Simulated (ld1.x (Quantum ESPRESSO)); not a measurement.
# PBE ultrasoft dataset for Pm, scalar-relativistic all-electron reference.

| Property | Result |
| --- | --- |
| Element | promethium |
| Generator | ld1.x (Quantum ESPRESSO) 7.5 |
| Type | ultrasoft |
| Functional | PBE |
| Relativity | scalar-relativistic |
| Frozen core | [Kr] 4d10 |
| Valence charge | 15 |
| Reference configuration | 4f5 5s2 5p6 5d0.5 6s1.5 6p0 |
| Partial waves | 5s (bound): rcut 1.85, rcutus 2.10 bohr; 6s (bound): rcut 1.85, rcutus 2.10 bohr; 5p (bound): rcut 3.00, rcutus 3.40 bohr; 6p (bound, empty): rcut 3.00, rcutus 3.40 bohr; 5d (bound): rcut 1.85, rcutus 2.60 bohr; 5d channel at 3.45 Ry: rcut 1.85, rcutus 2.60 bohr; 4f (bound): rcut 1.20, rcutus 1.50 bohr; 4f channel at 3.45 Ry: rcut 1.20, rcutus 1.50 bohr |
| Local potential | all-electron potential smoothed inside 2.10 bohr (lloc = -1) |
| Core correction | Bessel-smoothed model core inside 1.05 bohr |
| Augmentation charge | PSQ, radius 0.85 bohr |

Does the generator finish with these settings?

No. ld1.x (Quantum ESPRESSO) 7.5 stopped with "chargeps: negative rho": the spherical valence density built from the smooth waves and the augmentation charge turned negative at some radius.

Cost: the run behind this lasted 0.17 s of wall time on one thread (processor not recorded).
